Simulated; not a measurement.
The numbers below are computed, except where a source is named.
As V, 29 electrons, occupied as [Ar] 3d10 4s1 (the NIST ground configuration). Level of theory: Dirac Kohn-Sham, revPBE, spin-unpolarised, spherical densities, finite nucleus; Fermi nuclear charge, rms radius 4.0968 fm (a radial shooting solver on a logarithmic mesh with Libxc functionals).

Normalised radial functions P(r) = r R(r) (large component), r in bohr:

r	3s1/2	3d5/2
0.001731	0.0833	0.0000
0.002254	0.1057	0.0000
0.002911	0.1325	0.0000
0.003791	0.1660	0.0000
0.004897	0.2048	0.0001
0.006326	0.2496	0.0001
0.008237	0.3010	0.0003
0.01064	0.3532	0.0006
0.01385	0.4037	0.0012
0.0179	0.4405	0.0025
0.0233	0.4516	0.0052
0.0301	0.4182	0.0103
0.0392	0.3172	0.0207
0.05063	0.1395	0.0397
0.06541	-0.1153	0.0739
0.08517	-0.4228	0.1349
0.11	-0.6820	0.2309
0.1433	-0.7804	0.3791
0.1851	-0.5911	0.5730
0.241	-0.0687	0.8076
0.3113	0.6216	1.0269
0.4053	1.2304	1.1807
0.5236	1.4497	1.2009
0.6763	1.2462	1.0782
0.8806	0.7912	0.8400
1.138	0.3753	0.5672
1.481	0.1208	0.3137
1.913	0.0261	0.1397
2.491	0.0030	0.0441
3.218	0.0002	0.0096
4.191	0.0000	0.0011
5.413	0.0000	0.0001

3s1/2: eigenvalue -240.53 eV, 2 radial nodes at r = 0.0587, 0.248 bohr, <r> = 0.598 bohr, 90 % of the charge inside 0.892 bohr. 3d5/2: eigenvalue -90.200 eV, 0 radial nodes, <r> = 0.668 bohr, 90 % of the charge inside 1.11 bohr.

The calculation behind this needed 0.09 s of wall time on one thread (processor not recorded).
